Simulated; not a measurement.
Reactions of `F[SiH]1[AlH][SiH2]1`.

Isolated molecules relaxed with PBE0-D4/def2-TZVP; ΔE leaves out vibrations. CBS: MP2 limit from def2 TZ/QZ plus the TZ coupled-cluster correction, frozen cores. This one scheme is used for every species. DFT in def2-TZVPP. B3LYP here is the variant with VWN-RPA as its local correlation; programs differ in this. Elements past krypton have def2 core potentials. For Sn outer-core shells are correlated without core-valence functions, which leaves a few kJ/mol of doubt a bond. One conformer a species, not always the lowest. Close contacts that the SMILES don't draw, and that count in the energies: H···Al 1.93 Å in `F[SiH]1[AlH][SiH2]1`; H···Al 1.91 Å in `N[Si@@H]1[AlH][Si@H]1F`.

```tsv
reaction	B3LYP-D4 (eV)	HF/CBS(def2) (eV)	B2PLYP (eV)	ωB97M-V (eV)	CCSD(T)/CBS(def2) (eV)
`F[SiH]1[AlH][SiH2]1` + `CBBF` → `C[SiH]1[AlH][SiH2]1` + `FBBF`	0.03	-0.11	0.04	0.07	0.07
`F[SiH]1[AlH][SiH2]1` + `C[O][SnH2][NH2]` → `N[Si@@H]1[AlH][Si@H]1F` + `C[O][SnH3]`	-0.40	-0.32	-0.36	-0.38	-0.29
`F[SiH]1[AlH][SiH2]1` + `[SiH3]CC([SiH3])Cl` → `[SiH3]C[SiH]1[AlH][SiH2]1` + `FC([SiH3])Cl`	1.70	1.62	1.74	1.75	1.82
`F[SiH]1[AlH][SiH2]1` + `FC[SiH2]F` → `FC[SiH]1[AlH][SiH2]1` + `F[SiH2]F`	-0.23	-0.43	-0.24	-0.19	-0.23
```

Largest T1 diagnostic: 0.016, for `N[Si@@H]1[AlH][Si@H]1F`.

Wall-clock times of runs on species here (5 to 14 atoms): PBE0-D4/def2-TZVPP single point (13 runs), 0.6 to 6.5 s each on 2 to 4 threads, plus one NVIDIA H100 GPU for one of the runs; PBE0-D4/def2-TZVP vibrational analysis (11 runs), 4.1 s to 7.6 min each on 2 to 4 threads. They ran on various AMD EPYC, Arm Neoverse and Intel Xeon processors (where recorded). Some hosts and some GPUs were shared, and the program was a development build.
